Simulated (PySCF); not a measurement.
CF3, SMILES F[C-](F)F, charge -1. Atoms are numbered in the order given.

```xyz
4

C      0.0000     0.0000    -0.5495
F      1.0932     0.6311     0.1221
F     -1.0932     0.6311     0.1221
F      0.0000    -1.2623     0.1221
```
Charge -1, spin multiplicity 1.

The structure is a stationary point at ωB97X-D3(BJ)/def2-SVPD.

Two levels are set side by side: PBE/pcJ-1 (PySCF) and PBE0/pcJ-1 (PySCF). One-bond couplings, all four terms, same geometry. Isotopes: 13C, 19F. Differences are taken from unrounded values.

```
quantity           PBE
--------------  ------
¹J(C1,F2) (Hz)  -588.8
¹J(C1,F3) (Hz)  -588.8
¹J(C1,F4) (Hz)  -588.8
```

Problem. These are the PBE values. What does PBE0 give? (Estimate from the structure and the level; the computed values follow.)

Solution. 
```
quantity          PBE0  PBE minus PBE0
--------------  ------  --------------
¹J(C1,F2) (Hz)  -542.5           -46.2
¹J(C1,F3) (Hz)  -542.5           -46.2
¹J(C1,F4) (Hz)  -542.5           -46.2
```

Rough cost on one machine, each run with all the roots and properties that it gave: PBE0 against PBE within a factor of 2.
